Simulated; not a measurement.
Computed with an electronic-structure code on PBE0-D4/def2-TZVP structures; ΔE is electronic, products minus reactants. CCSD(T)/CBS adds triple-zeta CCSD(T) − MP2 to the extrapolated MP2 energy (def2 sets, frozen cores). This one scheme is used for every species. Functionals use def2-TZVPP. For Br outer-core shells are correlated without core-valence functions, which leaves a few kJ/mol of doubt a bond. Scalar relativity is left out up to krypton. Each species was taken in one conformer, which may not be the lowest.

`C[S][Zn][Br]` + H–F → `[F][Zn][Br]` + CH₃SH  (ligand exchange at a Zn–S bond)

CCSD(T)/CBS gives +4.9 kcal/mol.

Q: Another level gave +4.3 kcal/mol. Which?
A. MP2/def2-TZVPP
B. BHLYP-D4/def2-TZVPP
C. LC-ωPBE/def2-TZVPP
D. CAM-B3LYP/def2-TZVPP

A: B. BHLYP-D4 4.3, LC-ωPBE 2.6, MP2/def2-TZVPP 6.0, CAM-B3LYP 1.6 kcal/mol.

Largest T1 diagnostic among the species: 0.014.

The D4 term adds +1.6 kcal/mol with B3LYP and +0.9 kcal/mol with PBE0; it sums over pairs of atoms, weighted by their polarisabilities, and B3LYP, whose exchange is more repulsive, gets the larger term. In def2-TZVPP, CCSD(T) changes the Hartree–Fock value by +3.3 kcal/mol (the triples alone add +0.8 kcal/mol) and MP2 by +4.9 kcal/mol.

B3LYP here is the variant with VWN-RPA as its local correlation; programs differ in this.

Wall-clock times of runs on species here (2 to 7 atoms): CCSD(T)/def2-TZVPP single point (2 runs), 0.25 to 1.4 s each; PBE0-D4/def2-TZVP vibrational analysis (4 runs), 1.2 to 73 s each. They ran on 2 to 4 threads of various Arm Neoverse and Intel Xeon processors (where recorded). Some hosts were shared, so the times are rough. The program was a development build.
